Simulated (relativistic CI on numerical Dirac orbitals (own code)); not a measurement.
# Line list: Electric-dipole lines, Og72+

Calculated at this level of theory: Dirac-Coulomb-Breit CI, orbitals from a KLI potential per configuration, model QED (radiative potential, 1s self-energy scaled to tabulated hydrogen-like ionisation energies up to Z = 110 and extrapolated), unscaled Slater integrals (own radial code, finite nucleus).

Configurations in the expansion (outside the closed core [Ar] 3d10): 4s2 4p6 4d10, 4s2 4p6 4d9 4f, 4s2 4p5 4d10 4f, 4s2 4p6 4d9 5s, 4s 4p6 4d10 4f, 4s2 4p6 4d9 5p, 4s2 4p6 4d9 5d, 4s2 4p5 4d10 5s, 4s2 4p6 4d9 5f, 4s2 4p6 4d9 5g, 4s2 4p5 4d10 5p, 4s2 4p6 4d9 6s, 4s2 4p5 4d10 5d, 4s2 4p6 4d9 6p, 4s 4p6 4d10 5s, 4s2 4p6 4d9 6d, 4s2 4p5 4d10 5f, 4p6 4d10 4f2, 4p6 4d9 4f3, 4p5 4d10 4f3, 4p6 4d9 4f2 5s, 4p6 4d9 4f2 5p, 4p6 4d9 4f2 5d. Double excitations out of closed p, d and f shells are left out; levels of such configurations are missing from the list, as are those of other unlisted configurations, and high levels can miss mixing partners. These lack a partner that the ground configuration has and come out too high: 4s2 4p5 4d10 5s, 4s2 4p6 4d9 5f, 4s2 4p6 4d9 5g, 4s2 4p5 4d10 5p, 4s2 4p6 4d9 6s.

| λ vac (Å) | Lower | Upper | A (s⁻¹) | E lower (Ry) | E upper (Ry) |
| --- | --- | --- | --- | --- | --- |
| 4.6696 | 4s2 4p6 4d10 1S_0 [1] | 4s2 4p6 4d9 5f 1P°_1 [94] | 1.97e+14 | 0.000 | 195.147 |
| 4.9842 | 4s2 4p6 4d10 1S_0 [1] | 4s2 4p6 4d9 5f 1P°_1 [82] | 2.87e+14 | 0.000 | 182.830 |
| 5.5280 | 4s2 4p6 4d9 4f 3P°_1 [3] | 4s2 4p6 4d9 5g 3D_2 [96] | 9.23e+13 | 30.443 | 195.290 |
| 5.5308 | 4s2 4p6 4d9 4f 3H°_4 [14] | 4s2 4p6 4d9 5g 3I_5 [120] | 1.83e+14 | 44.971 | 209.734 |
| 5.5319 | 4s2 4p6 4d9 4f 3F°_2 [15] | 4s2 4p6 4d9 5g 3G_3 [121] | 1.42e+14 | 45.324 | 210.052 |
| 5.5347 | 4s2 4p6 4d9 4f 3D°_2 [5] | 4s2 4p6 4d9 5g 3F_3 [99] | 1.10e+14 | 31.009 | 195.656 |
| 5.5383 | 4s2 4p6 4d9 4f 3H°_5 [4] | 4s2 4p6 4d9 5g 3I_6 [97] | 1.83e+14 | 30.827 | 195.365 |
| 5.5417 | 4s2 4p6 4d9 4f 3F°_3 [6] | 4s2 4p6 4d9 5g 3G_4 [100] | 1.29e+14 | 31.392 | 195.829 |
| 5.5431 | 4s2 4p6 4d9 4f 3G°_4 [7] | 4s2 4p6 4d9 5g 3H_5 [101] | 1.56e+14 | 31.460 | 195.858 |
| 5.5455 | 4s2 4p6 4d9 4f 3G°_3 [16] | 4s2 4p6 4d9 5g 3H_4 [122] | 1.63e+14 | 46.052 | 210.377 |
| 5.5470 | 4s2 4p6 4d9 4f 3D°_2 [5] | 4s2 4p6 4d9 5g 3D_2 [96] | 7.60e+13 | 31.009 | 195.290 |
| 5.5476 | 4s2 4p6 4d9 4f 3F°_3 [6] | 4s2 4p6 4d9 5g 3F_3 [99] | 6.75e+13 | 31.392 | 195.656 |
| 5.6565 | 4s2 4p6 4d9 4f 3P°_2 [18] | 4s2 4p6 4d9 5g 3D_3 [123] | 1.69e+14 | 49.318 | 210.418 |
| 5.6633 | 4s2 4p6 4d9 4f 1D°_2 [9] | 4s2 4p6 4d9 5g 1F_3 [103] | 1.39e+14 | 35.310 | 196.218 |
| 5.6659 | 4s2 4p6 4d9 4f 3H°_6 [8] | 4s2 4p6 4d9 5g 3I_7 [102] | 1.85e+14 | 35.125 | 195.960 |
| 5.6665 | 4s2 4p6 4d9 4f 3H°_5 [19] | 4s2 4p6 4d9 5g 3I_6 [125] | 1.84e+14 | 49.768 | 210.584 |
| 5.6697 | 4s2 4p6 4d9 4f 3F°_3 [20] | 4s2 4p6 4d9 5g 3F_4 [126] | 1.64e+14 | 50.211 | 210.936 |
| 5.6723 | 4s2 4p6 4d9 4f 3G°_4 [21] | 4s2 4p6 4d9 5g 3H_5 [127] | 1.70e+14 | 50.364 | 211.015 |
| 5.6727 | 4s2 4p6 4d9 4f 3F°_4 [10] | 4s2 4p6 4d9 5g 3G_5 [104] | 1.54e+14 | 35.884 | 196.523 |
| 5.6775 | 4s2 4p6 4d9 4f 3G°_5 [11] | 4s2 4p6 4d9 5g 3H_6 [105] | 1.66e+14 | 36.125 | 196.629 |
| 5.6795 | 4s2 4p6 4d9 4f 3D°_3 [12] | 4s2 4p6 4d9 5g 1G_4 [106] | 1.44e+14 | 36.221 | 196.670 |
| 5.7243 | 4s2 4p6 4d9 4f 3D°_1 [13] | 4s2 4p6 4d9 5g 1D_2 [109] | 1.28e+14 | 37.947 | 197.140 |
| 6.3950 | 4s2 4p6 4d10 1S_0 [1] | 4s2 4p5 4d10 5s 1P°_1 [39] | 7.98e+13 | 0.000 | 142.497 |
| 7.7312 | 4s2 4p6 4d9 4f 3H°_5 [19] | 4s2 4p5 4d10 4f 3G_4 [62] | 7.01e+13 | 49.768 | 167.636 |
| 7.7384 | 4s2 4p6 4d9 4f 3H°_4 [14] | 4s2 4p5 4d10 4f 3G_3 [54] | 7.36e+13 | 44.971 | 162.730 |
| 8.4602 | 4s2 4p5 4d10 4f 3G_5 [26] | 4s 4p6 4d10 4f 3F°_4 [86] | 5.47e+13 | 78.574 | 186.287 |
| 17.853 | 4s2 4p6 4d9 5p 3F°_3 [33] | 4s2 4p6 4d9 5d 3G_4 [47] | 1.40e+13 | 108.274 | 159.317 |
| 18.587 | 4s2 4p6 4d10 1S_0 [1] | 4s2 4p6 4d9 4f 1P°_1 [17] | 1.63e+13 | 0.000 | 49.027 |
| 20.961 | 4s2 4p6 4d9 4f 3H°_5 [4] | 4s2 4p5 4d10 4f 3G_4 [23] | 5.45e+12 | 30.827 | 74.301 |
| 20.973 | 4s2 4p6 4d9 4f 3H°_6 [8] | 4s2 4p5 4d10 4f 3G_5 [26] | 5.26e+12 | 35.125 | 78.574 |

Terms are leading LS components. Brackets give the number of a level in order of energy, since labels repeat. The list gives strong lines, with weight on those to low levels, without lines whose two gauges differ by over a factor of 2.5, among the lowest 400 of 2658 levels, so that lines to higher ones, which can be the strongest, are missing. Levels whose partners in the same complex of configurations lie outside the list can be far off, and so can their lines. Rates are taken at the computed energies, electric ones in the length gauge.

At this charge energies of transitions that change n are usually good to better than 1 %, and those within a shell (Δn = 0) to a few per cent.

LS names give the leading component of a level, which can be under half, so a name can repeat, a term be missing and a line seem to break the LS rules.

Run time: the run behind this needed 4.2 s of wall time on one thread of Arm Neoverse V1. The host was shared with other jobs.
